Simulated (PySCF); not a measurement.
C$_{5}$H$_{5}$Tl, triplet, at the geometry of the source list (a higher spin typed on purpose: for a closed-shell molecule this is an excited state) (core potentials on Tl); DF-B3LYP/def2-SVP (PySCF).

Here is a job for PySCF.
```python
from pyscf import gto, scf, dft

mol = gto.M(
    atom='''
Tl    1.53740000    0.15470000   -1.58260000
C     0.38200000   -1.04520000    0.47540000
C    -0.63260000   -0.90450000   -0.49570000
C    -0.91450000    0.47210000   -0.63620000
C    -0.07470000    1.18170000    0.24900000
C     0.72630000    0.24360000    0.93660000
H     0.71050000   -1.97410000    0.90830000
H    -1.20550000   -1.70820000   -0.92630000
H    -1.73780000    0.88990000   -1.18940000
H    -0.15210000    2.22960000    0.48190000
H     1.36110000    0.46030000    1.77900000
''',
    basis='def2-svp',
    ecp={'Tl': 'def2-svp'},
    spin=2,
    verbose=4,
)

mf = dft.UKS(mol)
mf.xc = 'b3lyp'
mf = mf.density_fit(auxbasis='def2-universal-jkfit')
mf.kernel()
mf.analyze()
```

Output, abridged:

```
PySCF version 2.14.0

[INPUT] verbose = 4
[INPUT] num. atoms = 11
[INPUT] num. electrons = 56
[INPUT] charge = 0
[INPUT] spin (= nelec alpha-beta = 2S) = 2
[INPUT] symmetry False subgroup None
[INPUT] Mole.unit = angstrom
[INPUT] Symbol           X                Y                Z      unit          X                Y                Z       unit  Magmom
[...]
nuclear repulsion = 291.756969202321
number of shells = 55
number of NR pGTOs = 216
number of NR cGTOs = 121
basis = def2-svp
ecp = {'Tl': 'def2-svp'}

******** <class 'pyscf.df.df_jk.DFUKS'> ********
method = DFUKS
initial guess = minao
damping factor = 0
level_shift factor = 0
DIIS = <class 'pyscf.scf.diis.CDIIS'>
diis_start_cycle = 1
diis_space = 8
diis_damp = 0
SCF conv_tol = 1e-09
SCF conv_tol_grad = None
SCF max_cycles = 50
direct_scf = False
number electrons alpha = 29  beta = 27
XC library pyscf.dft.libxc version 7.1.2
    S. Lehtola, C. Steigemann, M. J. T. Oliveira, and M. A. L. Marques,  SoftwareX 7, 1–5 (2018)
XC functionals = b3lyp
    P. J. Stephens, F. J. Devlin, C. F. Chabalowski, and M. J. Frisch,  J. Phys. Chem. 98, 11623 (1994)
radial grids:
    Treutler-Ahlrichs [JCP 102, 346 (1995); DOI:10.1063/1.469408] (M4) radial grids

becke partition: Becke, JCP 88, 2547 (1988); DOI:10.1063/1.454033
pruning grids: <function nwchem_prune>
grids dens level: 3
symmetrized grids: False
atomic radii adjust function: <function treutler_atomic_radii_adjust>
small_rho_cutoff = 0
Set gradient conv threshold to 3.16228e-05
tot grids = 142560
******** <class 'pyscf.df.df.DF'> ********
auxbasis = def2-universal-jkfit
init E= -344.865539167667

cycle= 1 E= -364.706232015746  delta_E= -19.8  |g|= 1.28  |ddm|= 9.28

cycle= 2 E= -333.27151473095  delta_E= 31.4  |g|= 4.78  |ddm|= 26.8

cycle= 3 E= -365.699885471194  delta_E= -32.4  |g|= 0.372  |ddm|= 26.7

cycle= 4 E= -365.59612892388  delta_E= 0.104  |g|= 0.528  |ddm|= 2.56

cycle= 5 E= -365.794057423119  delta_E= -0.198  |g|= 0.176  |ddm|= 2.43

cycle= 6 E= -365.810730851017  delta_E= -0.0167  |g|= 0.0719  |ddm|= 0.304

cycle= 7 E= -365.813659754358  delta_E= -0.00293  |g|= 0.044  |ddm|= 0.14

cycle= 8 E= -365.814762752102  delta_E= -0.0011  |g|= 0.0189  |ddm|= 0.0913

cycle= 9 E= -365.815024190893  delta_E= -0.000261  |g|= 0.00508  |ddm|= 0.0505

cycle= 10 E= -365.815076678648  delta_E= -5.25e-05  |g|= 0.00233  |ddm|= 0.0381

cycle= 11 E= -365.81509673621  delta_E= -2.01e-05  |g|= 0.00193  |ddm|= 0.0263

cycle= 12 E= -365.815107729108  delta_E= -1.1e-05  |g|= 0.0012  |ddm|= 0.0162

cycle= 13 E= -365.815119082704  delta_E= -1.14e-05  |g|= 0.000848  |ddm|= 0.0199

cycle= 14 E= -365.815128414983  delta_E= -9.33e-06  |g|= 0.000992  |ddm|= 0.011

cycle= 15 E= -365.815110896804  delta_E= 1.75e-05  |g|= 0.000938  |ddm|= 0.025

cycle= 16 E= -365.815104313912  delta_E= 6.58e-06  |g|= 0.000464  |ddm|= 0.0234

cycle= 17 E= -365.815105659108  delta_E= -1.35e-06  |g|= 0.000442  |ddm|= 0.0174

cycle= 18 E= -365.815106379021  delta_E= -7.2e-07  |g|= 0.000445  |ddm|= 0.00507

cycle= 19 E= -365.815107167292  delta_E= -7.88e-07  |g|= 0.000394  |ddm|= 0.00449

cycle= 20 E= -365.815107290156  delta_E= -1.23e-07  |g|= 0.000396  |ddm|= 0.000473

cycle= 21 E= -365.815105874705  delta_E= 1.42e-06  |g|= 0.000391  |ddm|= 0.00526

cycle= 22 E= -365.815104730062  delta_E= 1.14e-06  |g|= 0.000387  |ddm|= 0.00451

cycle= 23 E= -365.81510410698  delta_E= 6.23e-07  |g|= 0.000337  |ddm|= 0.00763

cycle= 24 E= -365.815104819571  delta_E= -7.13e-07  |g|= 0.000335  |ddm|= 0.00351

cycle= 25 E= -365.815106897292  delta_E= -2.08e-06  |g|= 0.000354  |ddm|= 0.00859

cycle= 26 E= -365.815105548188  delta_E= 1.35e-06  |g|= 0.000354  |ddm|= 0.00594

cycle= 27 E= -365.815100375014  delta_E= 5.17e-06  |g|= 0.000306  |ddm|= 0.022

cycle= 28 E= -365.815097003116  delta_E= 3.37e-06  |g|= 0.000253  |ddm|= 0.024

cycle= 29 E= -365.815094699963  delta_E= 2.3e-06  |g|= 0.000134  |ddm|= 0.0279

cycle= 30 E= -365.815094450517  delta_E= 2.49e-07  |g|= 6.72e-05  |ddm|= 0.00833

[...]
converged SCF energy = -365.815094427327  <S^2> = 2.0203849  2S+1 = 3.0135593
Total Energy =                        -365.815094427326642
[...]
spin_pop of  0 Tl 7py       0.00174
spin_pop of  0 Tl 7pz       0.00062
spin_pop of  0 Tl 8px       0.13545
spin_pop of  0 Tl 8py       0.63578
spin_pop of  0 Tl 8pz       0.09487
spin_pop of  0 Tl 5dxy      0.02188
spin_pop of  0 Tl 5dyz     -0.00179
spin_pop of  0 Tl 5dz^2     0.00073
spin_pop of  0 Tl 5dxz      0.00659
spin_pop of  0 Tl 5dx2-y2   -0.00017
spin_pop of  0 Tl 6dxy      0.00180
spin_pop of  0 Tl 6dyz      0.00101
spin_pop of  0 Tl 6dz^2     0.00297
spin_pop of  0 Tl 6dxz      0.00636
spin_pop of  0 Tl 6dx2-y2    0.00595
spin_pop of  1 C 1s        0.00000
spin_pop of  1 C 2s       -0.00998
spin_pop of  1 C 3s        0.00787
spin_pop of  1 C 2px      -0.06967
spin_pop of  1 C 2py      -0.00789
spin_pop of  1 C 2pz      -0.06262
spin_pop of  1 C 3px       0.00693
spin_pop of  1 C 3py       0.00013
spin_pop of  1 C 3pz       0.00562
spin_pop of  1 C 3dxy      0.00005
spin_pop of  1 C 3dyz      0.00006
spin_pop of  1 C 3dz^2     0.00020
spin_pop of  1 C 3dxz      0.00066
spin_pop of  1 C 3dx2-y2    0.00032
spin_pop of  2 C 1s       -0.00001
spin_pop of  2 C 2s        0.01967
spin_pop of  2 C 3s        0.00051
spin_pop of  2 C 2px       0.18084
spin_pop of  2 C 2py       0.00671
spin_pop of  2 C 2pz       0.26106
spin_pop of  2 C 3px       0.00133
spin_pop of  2 C 3py       0.00056
spin_pop of  2 C 3pz       0.00086
spin_pop of  2 C 3dxy      0.00012
spin_pop of  2 C 3dyz      0.00013
spin_pop of  2 C 3dz^2    -0.00008
spin_pop of  2 C 3dxz     -0.00025
spin_pop of  2 C 3dx2-y2   -0.00009
spin_pop of  3 C 1s       -0.00000
spin_pop of  3 C 2s        0.00317
spin_pop of  3 C 3s        0.00405
spin_pop of  3 C 2px       0.04214
spin_pop of  3 C 2py      -0.00266
spin_pop of  3 C 2pz       0.07675
spin_pop of  3 C 3px       0.00162
spin_pop of  3 C 3py       0.00095
spin_pop of  3 C 3pz       0.00206
spin_pop of  3 C 3dxy      0.00018
spin_pop of  3 C 3dyz      0.00023
spin_pop of  3 C 3dz^2     0.00018
spin_pop of  3 C 3dxz      0.00020
spin_pop of  3 C 3dx2-y2   -0.00001
spin_pop of  4 C 1s       -0.00000
spin_pop of  4 C 2s        0.00306
spin_pop of  4 C 3s        0.00419
spin_pop of  4 C 2px       0.04859
spin_pop of  4 C 2py       0.00630
spin_pop of  4 C 2pz       0.05935
spin_pop of  4 C 3px       0.00108
spin_pop of  4 C 3py       0.00037
spin_pop of  4 C 3pz       0.00340
spin_pop of  4 C 3dxy     -0.00003
spin_pop of  4 C 3dyz      0.00007
spin_pop of  4 C 3dz^2     0.00022
spin_pop of  4 C 3dxz      0.00023
spin_pop of  4 C 3dx2-y2    0.00031
spin_pop of  5 C 1s       -0.00001
spin_pop of  5 C 2s        0.01967
spin_pop of  5 C 3s        0.00061
spin_pop of  5 C 2px       0.26762
spin_pop of  5 C 2py       0.01180
spin_pop of  5 C 2pz       0.16925
spin_pop of  5 C 3px       0.00094
spin_pop of  5 C 3py       0.00131
spin_pop of  5 C 3pz       0.00055
spin_pop of  5 C 3dxy      0.00007
spin_pop of  5 C 3dyz      0.00009
spin_pop of  5 C 3dz^2     0.00008
spin_pop of  5 C 3dxz     -0.00035
spin_pop of  5 C 3dx2-y2   -0.00006
spin_pop of  6 H 1s        0.00377
spin_pop of  6 H 2s        0.00644
spin_pop of  6 H 2px      -0.00003
spin_pop of  6 H 2py       0.00003
spin_pop of  6 H 2pz      -0.00000
spin_pop of  7 H 1s       -0.01426
spin_pop of  7 H 2s        0.00096
spin_pop of  7 H 2px       0.00013
spin_pop of  7 H 2py      -0.00003
spin_pop of  7 H 2pz       0.00014
spin_pop of  8 H 1s       -0.00444
spin_pop of  8 H 2s        0.00438
spin_pop of  8 H 2px       0.00010
spin_pop of  8 H 2py       0.00001
spin_pop of  8 H 2pz       0.00006
spin_pop of  9 H 1s       -0.00437
spin_pop of  9 H 2s        0.00442
spin_pop of  9 H 2px       0.00008
spin_pop of  9 H 2py      -0.00001
spin_pop of  9 H 2pz       0.00009
spin_pop of  10 H 1s       -0.01427
spin_pop of  10 H 2s        0.00092
spin_pop of  10 H 2px       0.00015
spin_pop of  10 H 2py       0.00001
spin_pop of  10 H 2pz       0.00008
In total            29.00000 | 27.00000
Dipole moment(X, Y, Z, Debye): -3.23077, -0.34589,  3.34241
```
